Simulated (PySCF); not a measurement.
**Finite-field polarisability of Pb⁺ (lead, charge +1)**

[Xe] 4f14 5d10 6s2 6p1, 2P determinant. Calculation: PySCF 2.14, in x2c-TZVPPall with one added diffuse shell each of s, p, d, f type (12s8p7d4f, 99 functions); the spin-free X2C one-electron Hamiltonian (Gaussian nucleus). Frozen: [Xe] 4f14 5d10. Energy changes in a uniform field (μhartree):

| axis | F (au) | HF | MP2 | CCSD | CCSD(T) |
| --- | --- | --- | --- | --- | --- |
| x | 0.0028 | -99.577 | -99.071 | -98.809 | -98.848 |
| x | 0.0056 | -398.454 | -396.432 | -395.388 | -395.544 |
| y | 0.0024 | -99.310 | -99.173 | -99.322 | -99.358 |
| y | 0.0048 | -397.742 | -397.193 | -397.778 | -397.921 |

By symmetry the remaining axis equals x.

Question: Derive α along x at CCSD(T) from the two fields.

Answer: With ΔE = −αF²/2 − γF⁴/24, α = −(16 ΔE(F) − ΔE(2F))/(6F²) = 25.21 bohr³.

Question: And the mean polarisability at each level?

Answer: The components xx, yy, zz at CCSD(T) are 25.21, 34.49, 25.21, the third axis being equal by symmetry to one of the two computed. Means: HF 28.42, MP2 28.32, CCSD 28.29, CCSD(T) 28.30 bohr³.

Spin-orbit coupling, absent here, splits the open shell strongly.
